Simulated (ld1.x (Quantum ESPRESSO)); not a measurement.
**What one change does to a pseudopotential (Po (Z = 84), TM)**

ld1.x (Quantum ESPRESSO) 7.5 input, shortened:

```
&input
   title='Po', zed=84., rel=1, dft='PZ', iswitch=3,
   config='[Xe] 4f14 5d10 6s2 6p2.5'
 /
 &inputp
   pseudotype=2, tm=.true., lloc=-2, rcloc=1.20,
   nlcc=.true., new_core_ps=.true., rcore=1.20
 /
3
6S  1  0   2.00   0.00  1.55  1.55  0.0
6P  2  1   2.50   0.00  1.75  1.75  0.0
5D  3  2  10.00   0.00  1.20  1.20  0.0
 &test
   configts(1)='5d10 6s2 6p2.5'
 /
```

Change: local potential all-electron potential smoothed inside 1.02 bohr (lloc = -2).

Cutoffs: the cutoffs (Ry, on a coarse ladder) from which the occupation-weighted sum of valence levels, in a spherical-Bessel basis at the reference potential, stays within 10 and 1 mRy of its value at 400 Ry; they do not see the model core or the augmentation charge, which bear on the density cutoff. Errors are all-electron minus pseudo energies relative to the spin-unpolarised reference configuration.

Task: How do hardness, ghosts and transferability respond?

Result: The potential gets neither clearly harder nor softer (100 Ry and 140 Ry → 100 Ry and 140 Ry); both files keep a bound ghost (p, s); of the 9 tests that both files solve, the error grows in 2 and shrinks in 7 by more than 15 % and 0.3 meV (median size 28.3 → 9.0 meV); the range in which the s phases agree narrows (upper end 4.5 → 1.8); the range in which the p phases agree widens (upper end -0.5 → 4.5).

| quantity | base | changed |
| --- | --- | --- |
| cutoff, loose | 100 Ry | 100 Ry |
| cutoff, tight | 140 Ry | 140 Ry |
| loose cutoff by channel (10 mRy a level) | s 35 Ry, p 35 Ry, d 50 Ry | s 35 Ry, p 30 Ry, d 50 Ry |
| bound ghosts | s, p | s, p |
| error for 5d10 6s2 6p4, meV [ΔE -17.04 eV] | -28 | +9.0 |
| error for 5d10 6s2 6p3, meV [ΔE -7.61 eV] | -0.4 | +3.7 |
| error for 5d10 6s2 6p2, meV [ΔE 9.67 eV] | -7.8 | -4.4 |
| error for 5d10 6s2 6p3.5, meV [ΔE -13.25 eV] | -9.8 | +6.9 |
| error for 5d9 6s2 6p5, meV [ΔE 12.24 eV] | -314 | -187 |
| error for 5d10 6s2 6p0, meV [ΔE 70.56 eV] | -33 | -26 |
| error for 5d10 6s2 6p1, meV [ΔE 35.55 eV] | -33 | -15 |
| error for 5d10 6s2 6p2.5 (spin-polarised), meV [ΔE -0.91 eV] | -1.4 | +1.7 |
| error for 5d10 6s2 6p4 (spin-polarised), meV [ΔE -17.48 eV] | -39 | +9.9 |
| s: phases at 1.89 bohr within 0.05 rad from the reference energy up to (Ry; the scan ends near 5) | 4.5 | 1.8 |
| p: phases at 1.89 bohr within 0.05 rad from the reference energy up to (Ry; the scan ends near 5) | -0.5 | 4.5 |
| d: phases at 1.89 bohr within 0.05 rad from the reference energy up to (Ry; the scan ends near 5) | 3.0 | 2.5 |

 A true bound ghost makes a file unfit for plane-wave use even where its test errors are small: the radial tests pick states by their node count and pass the ghost by.

The phases are scanned on a grid, which can step over a narrow ghost, so a range of agreement may be shorter than given.

Time and hardware: two timed runs behind this needed 2.5 s of wall time each, on one thread (processor not recorded).
